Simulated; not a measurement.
Input:

Input:
```yaml
crystal:
  periodic: [false, false, false]
  atoms:
    - {symbol: Zn, position_ang: [-0.01315310, 0.00775091, 0.00590229]}
    - {symbol: I, position_ang: [-0.19188058, 1.91663126, -1.55953179]}
    - {symbol: I, position_ang: [0.25256614, -1.86613286, 1.56137161]}
basis:
  gaussian:
    orbitals: def2-TZVP
hamiltonian:
  xc: b3lyp
  dispersion: d3bj
magnetization: {spin_polarized: true, initial_magnetization: 2}
relax: {f_tol: 0.002, max_steps: 150}
```

Question: Predict the final energy.

Answer: -2375.08810 Eh (B3LYP-D3(BJ)/def2-TZVP). This is triplet ZnI₂ (unrestricted, ⟨S²⟩ = 2.005), which relaxes from the near-linear start to a strongly bent structure; it is not the ground state, which is a linear closed-shell singlet. The basis has 148 functions.
